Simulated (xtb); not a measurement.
xtb input:

```bash
xtb mol.xyz --gfn 1 --sp --chrg -1 --uhf 1
```
mol.xyz:
```
6

Al     0.03958841     0.04681666     1.24054005
Al    -0.03958841    -0.04681666    -1.24054005
H      1.32878707    -0.34647556     2.14043714
H     -1.19064031     0.50984583     2.18852106
H      1.19064031    -0.50984583    -2.18852106
H     -1.32878707     0.34647556    -2.14043714
```

Question: What final total energy does it print?

Answer: -4.79921 Eh (GFN1-xTB).
